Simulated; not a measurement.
Task: These are the eigenvalues of the occupied orbitals of an atom or ion with whole-number occupations (eV). Method: scalar-relativistic Kohn-Sham, BP86, spin-polarised, spherical densities, point nucleus; computed with a radial shooting solver on a logarithmic mesh with Libxc functionals.

| orbital | eigenvalue |
|---|---|
| 1s | -98663.78 |
| 2s | -17965.80 |
| 2p | -15227.30 |
| 3s | -4406.271 |
| 3p | -3632.269 |
| 3d | -2892.359 |
| 4s | -1050.533 |
| 4p | -797.2349 |
| 4d | -519.4787 |
| 4f | -216.8221 |
| 5s | -201.8016 |
| 5p | -127.8947 |
| 5d | -46.3617 |
| 6s | -22.0194 |
| 6p | -7.8311 |

Which element is it, and in what charge state? The configuration may be excited. Open shells, if any, are filled with parallel spins first.

Result: Z = 86, radon, charge 0: Rn in [Rn]. The list shows which subshells hold electrons but not how many an open one holds; the 1s level, -3625.8 hartree, gives Z - s = 85.2 by -(Z - s)^2/2, which with screening and relativity narrows Z to a few neighbours, and the depths of the outer levels then fix element, charge and occupations together.

Time and hardware: the calculation behind this took 0.36 s of wall time on one thread (processor not recorded).
